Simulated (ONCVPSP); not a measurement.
# actinium: ONCV pseudisation with LDA (Perdew-Wang 92), scalar-relativistic reference atom.

ONCVPSP 4.0.1 was run on this input:

```
# ATOM AND REFERENCE CONFIGURATION
# atsym  z   nc   nv     iexc    psfile
  Ac 89.00   13    3  -001012      upf
#
#   n    l    f
    1    0    2.00
    2    0    2.00
    2    1    6.00
    3    0    2.00
    3    1    6.00
    3    2   10.00
    4    0    2.00
    4    1    6.00
    4    2   10.00
    4    3   14.00
    5    0    2.00
    5    1    6.00
    5    2   10.00
    6    0    2.00
    6    1    6.00
    6    2    1.00
#
# PSEUDOPOTENTIAL AND OPTIMIZATION
# lmax
    3
#
#   l,   rc,      ep,       ncon, nbas, qcut
    0    1.85    0.00    3    6    4.30
    1    2.80    0.00    3    7    4.70
    2    4.00    0.00    4    9    3.60
    3    4.05    0.05    4    7    2.80
#
# LOCAL POTENTIAL
# lloc, lpopt,  rc(5),   dvloc0
    4    1    1.60    2.00
#
# VANDERBILT-KLEINMAN-BYLANDER PROJECTORs
# l, nproj, debl
    0    2    2.30
    1    1    0.90
    2    2    0.70
    3    2    2.50
#
# MODEL CORE CHARGE
# icmod, fcfact, rcfact
    3    4.75    1.00
#
# LOG DERIVATIVE ANALYSIS
# epsh1, epsh2, depsh
   -3.00    5.00    0.02
#
# OUTPUT GRID
# rlmax, drl
    6.00    0.01
#
# TEST CONFIGURATIONS
# ncnf
    4
# nvcnf
#   n    l    f
    4
    6    0    2.00
    6    1    6.00
    6    2    1.00
    7    0    2.00
#
    4
    6    0    2.00
    6    1    6.00
    6    2    1.00
    7    0    1.00
#
    3
    6    0    2.00
    6    1    6.00
    6    2    0.00
#
    5
    6    0    2.00
    6    1    6.00
    6    2    1.00
    7    0    1.00
    7    1    1.00
#
```

Command:

```bash
oncvpsp.x < Ac.dat > Ac.out
```

Resulting log (shortened: citation, most of the input echo, consistency checks and plot data are left out):

```
ONCVPSP  (Optimized Norm-Conservinng Vanderbilt PSeudopotential)
scalar-relativistic version 4.0.1

#   n    l    f        energy (Ha)
    1    0    2.00    -3.9342652E+03
    2    0    2.00    -7.2672191E+02
    2    1    6.00    -6.1028968E+02
    3    0    2.00    -1.8155948E+02
    3    1    6.00    -1.4897305E+02
    3    2   10.00    -1.1928445E+02
    4    0    2.00    -4.5432151E+01
    4    1    6.00    -3.4777021E+01
    4    2   10.00    -2.3583493E+01
    4    3   14.00    -1.1532050E+01
    5    0    2.00    -1.0127941E+01
    5    1    6.00    -6.9022205E+00
    5    2   10.00    -3.4129754E+00
    6    0    2.00    -1.9628034E+00
    6    1    6.00    -1.2012509E+00
    6    2    1.00    -4.9815289E-01

Reference configufation results
  iterations    24
  all-electron total energy (Ha)   -2.56901510D+04

Begin loop to  construct optimized pseudo wave functions
and semi-local pseudopoentials for all angular momenta

   Wellstate for l =  0  n =  8
     eigenvalue =   0.3372
     asymptotic potential =   0.8372
     half-point radius =  4.5416

Calculating optimized projector #   1

 for l=   0

    Fraction of norm inside rc  0.720744
    Optimizing pswf for qcut=   4.30 a_B^-1,  ecut=   9.23 Ha
    Residual kinetic energy error=  1.95D-03 Ha

    Energy error per electron        Cutoff
         Ha          eV             Ha
         0.01000     0.27211        7.39
         0.00100     0.02721       13.67
         0.00010     0.00272       34.02
         0.00001     0.00027       74.87

Calculating optimized projector #   2

 for l=   0

    Fraction of norm inside rc  0.051352
    Optimizing pswf for qcut=   4.30 a_B^-1,  ecut=   9.23 Ha
    Residual kinetic energy error=  1.70D-03 Ha

    Energy error per electron        Cutoff
         Ha          eV             Ha
         0.01000     0.27211        7.12
         0.00100     0.02721        9.94
         0.00010     0.00272       25.78
         0.00001     0.00027       34.10

Calculating optimized projector #   1

 for l=   1

    Fraction of norm inside rc  0.900916
    Optimizing pswf for qcut=   4.70 a_B^-1,  ecut=  11.05 Ha
    Residual kinetic energy error=  6.54D-07 Ha

    Energy error per electron        Cutoff
         Ha          eV             Ha
         0.01000     0.27211        2.88
         0.00100     0.02721        4.45
         0.00010     0.00272        7.99
         0.00001     0.00027        9.32

   Wellstate for l =  2  n =  8
     eigenvalue =   0.2018
     asymptotic potential =   0.7018
     half-point radius =  8.7059

Calculating optimized projector #   1

 for l=   2

    Fraction of norm inside rc  0.847937
    Optimizing pswf for qcut=   3.60 a_B^-1,  ecut=   6.47 Ha
    Residual kinetic energy error=  2.74D-07 Ha

    Energy error per electron        Cutoff
         Ha          eV             Ha
         0.01000     0.27211        2.85
         0.00100     0.02721        3.89
         0.00010     0.00272        4.76
         0.00001     0.00027        5.42

Calculating optimized projector #   2

 for l=   2

    Fraction of norm inside rc  0.184495
    Optimizing pswf for qcut=   3.60 a_B^-1,  ecut=   6.47 Ha
    Residual kinetic energy error=  6.08D-07 Ha

    Energy error per electron        Cutoff
         Ha          eV             Ha
         0.01000     0.27211        3.04
         0.00100     0.02721        4.08
         0.00010     0.00272        4.93
         0.00001     0.00027        5.65

WARNING wellstate: localized bound state found for n= 5 l= 3
WARNING this state with energy -0.45485705
WARNING will be used for the first projector

   Wellstate for l =  3  n = 10
     eigenvalue =   2.0451
     asymptotic potential =   2.5451
     half-point radius =  7.5086

Calculating optimized projector #   1

 for l=   3

    Fraction of norm inside rc  0.974598
    Optimizing pswf for qcut=   2.80 a_B^-1,  ecut=   3.92 Ha
    Residual kinetic energy error=  4.45D-02 Ha

    Energy error per electron        Cutoff
         Ha          eV             Ha
         0.01000     0.27211        8.19
         0.00100     0.02721       12.17
         0.00010     0.00272       15.91
         0.00001     0.00027       24.29

Calculating optimized projector #   2

 for l=   3

    Fraction of norm inside rc  0.188303
    Optimizing pswf for qcut=   2.80 a_B^-1,  ecut=   3.92 Ha
    Residual kinetic energy error=  4.32D-02 Ha

    Energy error per electron        Cutoff
         Ha          eV             Ha
         0.01000     0.27211        9.27
         0.00100     0.02721       15.92
         0.00010     0.00272       18.80
         0.00001     0.00027       27.38

Construct Vanderbilt / Kleinmman-Bylander projectors

B matrix Hermiticity error, ll=   0
   1   2   -2.3775E-04

  Orthonormal projector coefficients  7.1029E+00  1.2974E+00

B matrix Hermiticity error, ll=   2
   1   2   -3.0267E-05

  Orthonormal projector coefficients  2.4982E+00  2.7886E-01

B matrix Hermiticity error, ll=   3
   1   2    1.6533E-04

  Orthonormal projector coefficients  1.8718E+00 -1.6437E+00

Model core correction analysis
  based on d2Exc/dn_idn_j

d2excae - all-electron derivatives

   -2.102451D-02   -1.760316D-02   -7.355015D-03
   -1.760311D-02   -1.919523D-02   -1.316539D-02
   -7.354597D-03   -1.316313D-02   -2.453768D-02

d2excps - pseudofunction derivatives with no core correction

   -3.467228D-02   -2.613765D-02   -9.883800D-03
   -2.613877D-02   -2.365546D-02   -1.453125D-02
   -9.883766D-03   -1.452907D-02   -2.512563D-02

rms 2nd derivative error    6.400685E-03

rmatch, rhocmatch    1.3983    2.5571

Teter function model core charge with specified parameters

d2excps - pseudofunction derivatives with core correction

   -2.963823D-02   -2.320664D-02   -9.490349D-03
   -2.320711D-02   -2.193871D-02   -1.429317D-02
   -9.490173D-03   -1.429096D-02   -2.508199D-02

rms 2nd derivative error    4.169827E-03

Pseudoatom total energy  -29.291700

Diagnostic tests using Vanderbilt-Kleinman-Bylander pseudopotentials
  1 or more projectors used as specified by nproj input data

   l    rcore       rmatch      e in        delta e   norm test  slope test

   0   1.8522135   1.9084507  -1.9628034   0.0000587   1.0001224   1.0001991
   0   1.8522135   1.9084507   0.3371966  -0.0000322   1.0004661   1.0004661

   1   2.8154622   2.9009457  -1.2012509   0.0000032   1.0000014   1.0000081

   2   4.0071035   4.1287678  -0.4981529  -0.0000002   1.0000288   1.0000325
   2   4.0071035   4.1287678   0.2018471   0.0000034   1.0000761   1.0000761

   3   4.0553330   4.1784617  -0.4548570  -0.0000006   0.9996324   0.9996342
run_diag: lschvkbbe ERROR   2   6   3  60  2.04514296E+00  2.13641689E+00
   3   4.0553330   4.1784617   2.0451430   0.0912739   0.0039029   0.0016241

 Testing for bound ghosts
   n   l    E NL Schr. Eq   E Basis Diag.   E Cutoff

   1   0       -1.962745       -1.962723     36.96

   2   1       -1.201248       -1.201234     19.70

   3   2       -0.498153       -0.498151     27.67

   4   3       -0.454858       -0.454791     18.12

 Testing for highly-localized positive-energy ghosts
       l    <radius>/rc     E Basis Diag.   E Cutoff

       0        0.328542        2.749034     36.96  WARNING - GHOST(+)

       3        0.986643        1.929489     18.12  WARNING - GHOST(+)

Test configuration 0

   n   l     f        eae           eps        diff
   1   0  2.0000-3934.26520788
   2   0  2.0000 -726.72191275
   2   1  6.0000 -610.28968209
   3   0  2.0000 -181.55947982
   3   1  6.0000 -148.97305143
   3   2 10.0000 -119.28444915
   4   0  2.0000  -45.43215113
   4   1  6.0000  -34.77702066
   4   2 10.0000  -23.58349255
   4   3 14.0000  -11.53205035
   5   0  2.0000  -10.12794057
   5   1  6.0000   -6.90222054
   5   2 10.0000   -3.41297542
   6   0  2.0000   -1.96280337   -1.96274469    5.87D-05
   6   1  6.0000   -1.20125093   -1.20124768    3.24D-06
   6   2  1.0000   -0.49815289   -0.49815309   -1.96D-07

    Total energies and differences
      AE_ref= -2.56901510D+04  AE_tst= -2.56901510D+04  dif=  0.00D+00
      PS_ref= -2.92917001D+01  PS_tst= -2.92917001D+01  dif= -3.55D-14
      PSP excitation error=  3.55D-14

Test configuration 1

   n   l     f        eae           eps        diff
   1   0  2.0000-3933.79509404
   2   0  2.0000 -726.25305520
   2   1  6.0000 -609.82083695
   3   0  2.0000 -181.09062172
   3   1  6.0000 -148.50420240
   3   2 10.0000 -118.81566312
   4   0  2.0000  -44.96345944
   4   1  6.0000  -34.30837850
   4   2 10.0000  -23.11490863
   4   3 14.0000  -11.06347787
   5   0  2.0000   -9.66032507
   5   1  6.0000   -6.43498270
   5   2 10.0000   -2.94657981
   6   0  2.0000   -1.50046330   -1.50053250   -6.92D-05
   6   1  6.0000   -0.74421212   -0.74427228   -6.02D-05
   6   2  1.0000   -0.08721579   -0.08735274   -1.37D-04
   7   0  2.0000   -0.15014197   -0.15012595    1.60D-05

    Total energies and differences
      AE_ref= -2.56901510D+04  AE_tst= -2.56908115D+04  dif= -6.61D-01
      PS_ref= -2.92917001D+01  PS_tst= -2.99524582D+01  dif= -6.61D-01
      PSP excitation error=  1.97D-04

Test configuration 2

   n   l     f        eae           eps        diff
   1   0  2.0000-3934.01256516
   2   0  2.0000 -726.46999675
   2   1  6.0000 -610.03777545
   3   0  2.0000 -181.30758877
   3   1  6.0000 -148.72116692
   3   2 10.0000 -119.03259605
   4   0  2.0000  -45.18039089
   4   1  6.0000  -34.52529446
   4   2 10.0000  -23.33180333
   4   3 14.0000  -11.28036998
   5   0  2.0000   -9.87690752
   5   1  6.0000   -6.65144054
   5   2 10.0000   -3.16274739
   6   0  2.0000   -1.71533214   -1.71544905   -1.17D-04
   6   1  6.0000   -0.95741846   -0.95751260   -9.41D-05
   6   2  1.0000   -0.28070114   -0.28082682   -1.26D-04
   7   0  1.0000   -0.32789925   -0.32791689   -1.76D-05

    Total energies and differences
      AE_ref= -2.56901510D+04  AE_tst= -2.56905744D+04  dif= -4.23D-01
      PS_ref= -2.92917001D+01  PS_tst= -2.97152336D+01  dif= -4.24D-01
      PSP excitation error=  1.32D-04

Test configuration 3

   n   l     f        eae           eps        diff
   1   0  2.0000-3934.61151503
   2   0  2.0000 -727.07008591
   2   1  6.0000 -610.63778724
   3   0  2.0000 -181.90684378
   3   1  6.0000 -149.32038350
   3   2 10.0000 -119.63204185
   4   0  2.0000  -45.77861515
   4   1  6.0000  -35.12337494
   4   2 10.0000  -23.92981939
   4   3 14.0000  -11.87831858
   5   0  2.0000  -10.47240623
   5   1  6.0000   -7.24602830
   5   2 10.0000   -3.75565722
   6   0  2.0000   -2.29713734   -2.29412563    3.01D-03
   6   1  6.0000   -1.52363156   -1.52200772    1.62D-03

    Total energies and differences
      AE_ref= -2.56901510D+04  AE_tst= -2.56895168D+04  dif=  6.34D-01
      PS_ref= -2.92917001D+01  PS_tst= -2.86576711D+01  dif=  6.34D-01
      PSP excitation error=  1.86D-04

Test configuration 4

   n   l     f        eae           eps        diff
   1   0  2.0000-3933.84439200
   2   0  2.0000 -726.30218467
   2   1  6.0000 -609.86993537
   3   0  2.0000 -181.13985936
   3   1  6.0000 -148.55343489
   3   2 10.0000 -118.86488082
   4   0  2.0000  -45.01271550
   4   1  6.0000  -34.35762589
   4   2 10.0000  -23.16414605
   4   3 14.0000  -11.11271718
   5   0  2.0000   -9.70939967
   5   1  6.0000   -6.48397858
   5   2 10.0000   -2.99540534
   6   0  2.0000   -1.54860209   -1.54239883    6.20D-03
   6   1  6.0000   -0.79100469   -0.78549719    5.51D-03
   6   2  1.0000   -0.12267692   -0.11926226    3.41D-03
   7   0  1.0000   -0.17875701   -0.17598038    2.78D-03
   7   1  1.0000   -0.06784467   -0.06957660   -1.73D-03

    Total energies and differences
      AE_ref= -2.56901510D+04  AE_tst= -2.56907042D+04  dif= -5.53D-01
      PS_ref= -2.92917001D+01  PS_tst= -2.98488910D+01  dif= -5.57D-01
      PSP excitation error=  3.95D-03
```

The run took about 6.8 s on one core of a shared server CPU.
